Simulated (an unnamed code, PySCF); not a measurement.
B(H)2(OH)(HNMe2) (C2H10BNO), SMILES BO.CNC (of its parts, which are bonded in the computed structure), neutral, multiplicity 1. Atoms are numbered in the order given.

```xyz
15

B     -0.5048    -0.4448    -0.9977
H      0.4296    -1.1841    -1.3277
H     -1.5661    -1.0385    -0.7967
O     -0.6592     0.7663    -1.7441
H      0.0420     0.8607    -2.3899
C      1.1147     0.8506     0.5802
N     -0.0918     0.0248     0.5627
C     -0.0227    -1.1174     1.4709
H      1.3144     1.2633     1.5815
H      1.9654     0.2309     0.2637
H      0.9777     1.6607    -0.1467
H     -0.8843     0.6132     0.8283
H      0.1730    -0.8013     2.5073
H      0.7833    -1.7834     1.1345
H     -0.9689    -1.6706     1.4174
```

The structure is a stationary point at PBE0-D3(BJ)/def2-SVP. The structure was generated by enumeration; whether it is a known compound was not checked.

Two levels are set side by side: PBE-D3(BJ)/def2-SVP (unnamed code) and PBE0-D3(BJ)/def2-SVP (unnamed code). Each level has its own optimised geometry; the coordinates shown are those of the second. Frequencies come from the Hessian of PySCF at each geometry. Differences are taken from unrounded values.

| quantity | PBE0-D3(BJ) | PBE-D3(BJ) | PBE-D3(BJ) minus PBE0-D3(BJ) |
|---|---|---|---|
| mean bond length (Å) | 1.220 | 1.230 | 0.010 |
| bond B1–O4 (Å) | 1.431 | 1.439 | 0.008 |
| bond B1–N7 (Å) | 1.681 | 1.704 | 0.023 |
| bond C6–N7 (Å) | 1.462 | 1.474 | 0.012 |
| bond N7–C8 (Å) | 1.461 | 1.473 | 0.012 |
| bond B1–H2 (Å) | 1.236 | 1.244 | 0.007 |
| bond B1–H3 (Å) | 1.233 | 1.240 | 0.007 |
| bond O4–H5 (Å) | 0.958 | 0.969 | 0.011 |
| bond C6–H9 (Å) | 1.101 | 1.110 | 0.008 |
| bond C6–H10 (Å) | 1.099 | 1.107 | 0.008 |
| bond C6–H11 (Å) | 1.097 | 1.106 | 0.009 |
| bond N7–H12 (Å) | 1.022 | 1.031 | 0.009 |
| bond C8–H13 (Å) | 1.101 | 1.109 | 0.008 |
| bond C8–H14 (Å) | 1.098 | 1.107 | 0.008 |
| bond C8–H15 (Å) | 1.097 | 1.106 | 0.008 |
| highest harmonic wavenumber (cm⁻¹) | 3960 | 3786 | -174 |
| mean harmonic wavenumber (cm⁻¹) | 1501 | 1451 | -50 |
| zero-point energy (kcal/mol) | 83.68 | 80.90 | -2.78 |

Exact exchange shortens and stiffens bonds; PBE has none. Differences between two approximate levels are no errors against the true value.
